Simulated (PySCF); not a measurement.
Isomers of C6H12O, from PBE0-D3(BJ)/def2-SVP geometry optimisation, gas phase in PySCF. One conformer each, no zero-point energy, no frequencies.

Question: Which isomer lies lowest at this level?
A. `[OH:1][CH2:2][CH:3]1[CH2:4][CH2:5][CH2:6][CH2:7]1` with H–O1–C2–C3 -59°, O1–C2–C3–C4 -57°, C2–C3–C4–C5 -159°, C3–C4–C5–C6 42°, C4–C5–C6–C7 -34°, C5–C6–C7–C3 13°: A = 5516, B = 1708, C = 1414 MHz, dipole 1.60 D
B. `[CH3:1]/[CH:2]=[C:3](\[CH3:4])[CH2:5][O:6][CH3:7]` with C2–C3–C5–O6 -127°, C3–C5–O6–C7 69°: A = 4531, B = 1485, C = 1358 MHz, dipole 1.31 D
C. `[CH2:1]=[C:2]([CH2:3][CH2:4][CH3:5])[O:6][CH3:7]` with C1–C2–C3–C4 115°, C2–C3–C4–C5 178°, C1–C2–O6–C7 0°: A = 5343, B = 1357, C = 1162 MHz, dipole 0.68 D
D. `[CH3:1][C:2](=[O:3])[CH2:4][CH:5]([CH3:6])[CH3:7]` with C1–C2–C4–C5 -165°, C2–C4–C5–C6 69° (4-methyl-2-pentanone): A = 4761, B = 1498, C = 1339 MHz, dipole 2.55 D
E. `[CH3:1][O:2][CH:3]1[CH2:4][CH2:5][CH2:6][CH2:7]1` with C1–O2–C3–C4 71°, O2–C3–C4–C5 133°, C3–C4–C5–C6 -35°, C4–C5–C6–C7 42°, C5–C6–C7–C3 -33°: A = 5447, B = 1853, C = 1549 MHz, dipole 1.11 D
F. `[CH2:1]1[CH2:2][CH2:3][CH2:4][O:5][CH2:6][CH2:7]1` with C7–C1–C2–C3 -68°, C1–C2–C3–C4 50°, C2–C3–C4–O5 -70°, C3–C4–O5–C6 96°: A = 3350, B = 3040, C = 1827 MHz, dipole 1.28 D

Answer: D. That is 4-methyl-2-pentanone, `CC(=O)CC(C)C`, 4.6 kcal/mol below the next.

```tsv
SMILES	mapped SMILES	E (Eh)	relative (kcal/mol)	relative (kJ/mol)	dipole (D)
CC(=O)CC(C)C	[CH3:1][C:2](=[O:3])[CH2:4][CH:5]([CH3:6])[CH3:7]	-310.51434	0.0	0.0	2.55
OCC1CCCC1	[OH:1][CH2:2][CH:3]1[CH2:4][CH2:5][CH2:6][CH2:7]1	-310.50701	4.6	19.3	1.60
C1CCCOCC1	[CH2:1]1[CH2:2][CH2:3][CH2:4][O:5][CH2:6][CH2:7]1	-310.50124	8.2	34.4	1.28
COC1CCCC1	[CH3:1][O:2][CH:3]1[CH2:4][CH2:5][CH2:6][CH2:7]1	-310.49617	11.4	47.7	1.11
C=C(CCC)OC	[CH2:1]=[C:2]([CH2:3][CH2:4][CH3:5])[O:6][CH3:7]	-310.47766	23.0	96.3	0.68
C/C=C(\C)COC	[CH3:1]/[CH:2]=[C:3](\[CH3:4])[CH2:5][O:6][CH3:7]	-310.46942	28.2	117.9	1.31
```

As drawn, the lowest has a C=O bond, which the highest lacks; the highest has a C=C bond outside aromatic rings, which the lowest lacks.

Cost: 6 timed runs behind this (PBE0-D3(BJ)/def2-SVP geometry optimisation; inputs of 19 atoms) needed 28 s to 2.2 min of wall time each (median 57 s), on one thread of Arm Neoverse V2 (where recorded). Some hosts were shared with other jobs, which can slow a run.
